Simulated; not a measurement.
Values are calculated unless marked as measured or tabulated.
Question: Coherent X-ray form factor from a spherical all-electron density. Level of theory: Dirac Kohn-Sham, LDA (Slater exchange, Perdew-Wang correlation), spin-unpolarised, spherical densities, finite nucleus; Fermi nuclear charge, rms radius of each element as measured or else 0.836 A^(1/3) + 0.57 fm (a radial shooting solver on a logarithmic mesh with Libxc functionals).

sin(theta)/lambda (1/angstrom)  f0 (electrons)
0.05                                    84.962
0.1                                     82.130
0.15                                    78.182
0.2                                     73.837
0.25                                    69.593
0.3                                     65.674
0.4                                     58.856
0.5                                     53.035
0.6                                     47.939
0.8                                     39.652
1                                       33.390
1.25                                    27.305
1.5                                     22.575
2                                       16.645

The species is in the configuration that NIST lists as its ground one. Which atom or ion scatters so?

Answer: The radium ion Ra2+, [Rn]. Extrapolating in s^2 from the first two rows gives f0(0) = 85.9, near the electron count 86; among species with that count, the fall with angle is slower the higher Z, and the table is that of Z = 88; from so few rows the species is fixed only to a neighbour or two.

The calculation behind this took 0.17 s (wall time) on one thread (processor not recorded).
